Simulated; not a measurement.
Species: neutral darmstadtium. Configuration: [Rn] 5f14 6d9 7s0.5 6f0.5 (fractional occupations, a model configuration). Method: Dirac Kohn-Sham, PBE, spin-unpolarised, spherical densities, finite nucleus; open shells fill j = l - 1/2 first; Fermi nuclear charge, rms radius 6.05 fm (estimated from 0.836 A^(1/3) + 0.57 fm); computed with a radial shooting solver on a logarithmic mesh with Libxc functionals.

Radial electron density D(r) = 4 pi r^2 rho(r):

r (bohr),D(r) (e/bohr)
0.0004582,27.68
0.0006727,43.12
0.0009876,64.96
0.00145,94.03
0.002112,128.4
0.0031,164.3
0.004552,190.6
0.006683,194.9
0.009811,177.1
0.0144,164.9
0.02098,190.2
0.0308,221.9
0.04522,196.3
0.06639,193.8
0.09747,223.0
0.1431,159.8
0.2084,174.1
0.306,113.3
0.4492,70.09
0.6595,57.49
0.9683,27.66
1.422,13.22
2.087,5.065
3.04,1.348
4.463,0.1712
6.552,0.007135
9.619,0.0005174
14.12,0.004172
20.73,0.02088
30.2,0.02628
44.34,0.001564

D(r) has 6 maxima, at r = 0.00588, 0.0318, 0.0914, 0.217, 0.502, 27.0 bohr, and minima at 0.0138, 0.0557, 0.158, 0.428 bohr, inside which lie 2.23, 10.56, 30.23, 63.50 electrons.

Time and hardware: the calculation behind this needed 0.86 s (wall time) on one thread (processor not recorded).
